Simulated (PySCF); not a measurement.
PySCF was given this input:
```python
from pyscf import gto, scf, dft

mol = gto.M(
    atom='''
C     1.53145653    0.73564742    0.10694436
C     0.02726540    0.87468496    0.06850411
S    -0.75523355   -0.79638233   -0.18004300
H    -1.99146346   -0.50823109    0.28749942
H    -0.37068924    1.30238251    0.98666784
H    -0.29446314    1.46595224   -0.78878956
H     1.96823129    1.72963885    0.17858664
H     1.86336116    0.16284318    0.96947556
H     1.91447533    0.27099735   -0.79813333
H    -0.35804669   -1.34346000    0.99269072
''',
    basis='3-21g',
    charge=1,
    verbose=4,
)

mf = dft.RKS(mol)
mf.xc = 'blyp'
mf.kernel()
```

Q: Predict the Mulliken (on the basis functions themselves) charges in atom order from PySCF with BLYP/3-21G.

A: C1 -0.55, C2 -0.67, S3 0.38, H4 0.23, H5 0.30, H6 0.31, H7 0.28, H8 0.23, H9 0.25, H10 0.23

Q: What total energy does BLYP/3-21G give?

A: -475.8249 Eh

Q: Estimate the nuclear repulsion energy that BLYP/3-21G returns for this input.

A: 116.5018 Eh

Q: Predict the number of basis functions from BLYP/3-21G.

A: 45

Q: Give the HOMO energy at the level BLYP/3-21G.

A: -13.76 eV
